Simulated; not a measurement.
Values are calculated unless marked as measured or tabulated.
Mt XI, 99 electrons, occupied as [Xe] 4f14 5d10 5f14 6s1 6p6 (not the ground configuration). Code: a radial shooting solver on a logarithmic mesh with Libxc functionals. Model: scalar-relativistic Kohn-Sham, r2SCAN, spin-polarised, spherical densities, finite nucleus; open shells are filled with parallel spins first (spin-orbit coupling, left out, can overturn this in heavy ions); meta-GGA in the generalised Kohn-Sham scheme; Fermi nuclear charge, rms radius 6.02 fm (estimated from 0.836 A^(1/3) + 0.57 fm). Some entries of the table are withheld. Estimate them.

| orbital | occ. | eigenvalue (hartree) | <r> (bohr) |
|---|---|---|---|
| 1s up | 1 | -6570.922 | 0.01033 |
| 1s down | 1 | -6570.915 | 0.01033 |
| 2s up | 1 | -1325.791 | 0.04334 |
| 2s down | 1 | -1325.787 | 0.04334 |
| 2p up | 3 | -1016.613 | 0.04306 |
| 2p down | 3 | -1016.610 | 0.04306 |
| 3s up | 1 | -357.2084 | 0.1128 |
| 3s down | 1 | -357.2050 | 0.1128 |
| 3p up | 3 | -274.1765 | 0.1216 |
| 3p down | 3 | -274.1733 | 0.1216 |
| 3d up | 5 | -220.6168 | 0.1120 |
| 3d down | 5 | -220.6132 | 0.1120 |
| 4s up | 1 | -104.5828 | 0.2408 |
| 4s down | 1 | -104.5753 | 0.2408 |
| 4p up | 3 | -77.62808 | 0.2679 |
| 4p down | 3 | -77.62013 | 0.2679 |
| 4d up | 5 | -57.13679 | 0.2768 |
| 4d down | 5 | -57.12801 | 0.2767 |
| 4f up | 7 | -37.70201 | 0.2639 |
| 4f down | 7 | -37.69412 | 0.2639 |
| 5s up | 1 | -30.35199 | 0.4800 |
| 5s down | 1 | -30.33977 | 0.4800 |
| 5p up | 3 | -21.52192 | 0.5512 |
| 5p down | 3 | -21.51039 | 0.5508 |
| 5d up | 5 | -14.14590 | 0.6235 |
| 5d down | 5 | -14.12733 | 0.6226 |
| 6s up | 1 | (1) | (2) |
| 6s down | 0 | (3) | (4) |
| 5f up | 7 | -7.31024 | 0.7533 |
| 5f down | 7 | -7.28199 | 0.7518 |
| 6p up | 3 | -7.04132 | 1.165 |
| 6p down | 3 | -6.99065 | 1.169 |

Answer. 
(1) 6s up eigenvalue (hartree): -9.53267
(2) 6s up <r> (bohr): 0.9752
(3) 6s down eigenvalue (hartree): -9.46545
(4) 6s down <r> (bohr): 0.9760

Timing: the run behind this took 0.4 s on one thread (processor not recorded).
